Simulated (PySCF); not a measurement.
Choosing a molecule for a target property.

Species are written as SMILES; each is one conformer at its optimised geometry, gas phase, non-relativistic unless stated; the electronic structure was computed with PySCF and density fitting.

Dipoles, sizes and rotational constants follow the conformer. The torsions of the flexible species, by atom-mapped SMILES:
- `[CH3:1][CH2:2][c:3]1[cH:4][cH:5][n:6][n:7][n:8]1`: C1–C2–C3–C4 83°
- `[CH2:1]=[CH:2]/[CH:3]=[C:4]1/[CH2:5][CH2:6][C@@H:7]1[Cl:8]`: C1–C2–C3–C4 179°
- `[CH3:1][CH2:2][CH2:3][CH2:4][SH:5]`: C1–C2–C3–C4 -179°, C2–C3–C4–S5 -179°, H–S5–C4–C3 -61°

The conformers of `Cl[C@]12C[C@@H]3[C@H](C1)[C@@H]3C2` aren't listed.

(1) Wanted: lowest singlet excitation between 4 eV and 5.3 eV (TDDFT PBE0/def2-SVPD) and HOMO–LUMO gap below 8 eV (PBE0/def2-SVPD), at GFN2-xTB geometries. Which candidate meets both?
A. `CCc1ccnnn1`
B. `C(C)CCS`
C. `C=C/C=C1/CC[C@@H]1Cl`
D. `Cl[C@]12C[C@@H]3[C@H](C1)[C@@H]3C2`

Results:

(1) C. Computed values:
```
                           species  lowest singlet excitation  HOMO–LUMO gap
                        CCc1ccnnn1                    3.41 eV        5.13 eV
              C=C/C=C1/CC[C@@H]1Cl                    5.11 eV        5.40 eV
                           C(C)CCS                    5.48 eV        7.02 eV
Cl[C@]12C[C@@H]3[C@H](C1)[C@@H]3C2                    7.43 eV        8.61 eV
```

Time and hardware: 4 timed runs behind this (TDDFT PBE0/def2-SVPD; inputs of 15 to 17 atoms) needed 24 to 88 s of wall time each, on one thread of Arm Neoverse N1 (where recorded). Some hosts were shared with other jobs.
